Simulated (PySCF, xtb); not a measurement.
CH3BCl2, SMILES ClB(C)Cl.

Coordinates come from a ωB97X-D3(BJ)/def2-SVP optimisation.

Calculation: C-PCM-B3LYP/def2-SVP (PySCF).

The values are the electrostatic part of the solvation free energy, E(continuum) − E(gas) at the gas-phase geometry, in a cavity of scaled van der Waals radii (PySCF's table); cavitation and dispersion terms are not included. In vacuum the orbital gap is 7.32 eV. The dipole moment in vacuum is 1.29 D.

Computed values in water (ε = 78.36), chlorobenzene (ε = 5.70), diethylether (ε = 4.24):
```
solvent            ε  ΔG(elec) (kcal/mol)  dipole (D)  gap (eV)
-------------  -----  -------------------  ----------  --------
water          78.36                 -1.3        1.63      7.47
chlorobenzene   5.70                 -1.0        1.56      7.45
diethylether    4.24                 -1.0        1.54      7.44
```

For comparison, GFN2-xTB/ALPB(water) (xtb, at the GFN2-xTB geometry, all terms of that model) gives -2.2 kcal/mol.
